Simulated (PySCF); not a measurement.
C₆ coefficients of unlike pairs at PBE0

Calculated with PySCF 2.14 from the dipole response of each species, C₆(A,B) = (3/π) ∫ α_A(iu) α_B(iu) du, in atomic units, from isotropic polarisabilities. For ions this is the dispersion term alone; charge-induced terms of lower order in 1/R come first.

| species | configuration | basis | relativity | α (bohr³) | C₆ (like pair) |
| --- | --- | --- | --- | --- | --- |
| At- | [Rn] (1S) | aug-cc-pVTZ-PP with one added diffuse shell each of d, f type with ECP60MDF (6s5p5d3f) | core potential | 82.76 | 1309 |
| W+ | [Xe] 4f14 5d4 6s1 (6D) | def2-TZVPPD with the def2 core potential (60 electrons) (6s5p3d2f1g) | core potential | 34.57 | 287.3 |
| Fe+ | [Ar] 3d6 4s1 (6D) | aug-cc-pVTZ (8s7p5d3f2g) | none | 27.58 | 138.0 |
| Ni | [Ar] 3d8 4s2 (3F) | aug-cc-pVDZ (7s6p4d2f) | none | 52.18 | 424.4 |

Q: Estimate C₆ for Fe+ with At-.

A: The integral gives 424.0. The combination rule 2 C_A C_B / (C_A α_B/α_A + C_B α_A/α_B) gives 424.8 and the geometric mean 425.0.

No spin-orbit coupling is included.

The other pairs:

```csv
pair,C₆
"Ni, Fe+",240.7
"Fe+, W+",197.4
"Ni, W+",340.0
"Ni, At-",740.4
"W+, At-",607.8
```
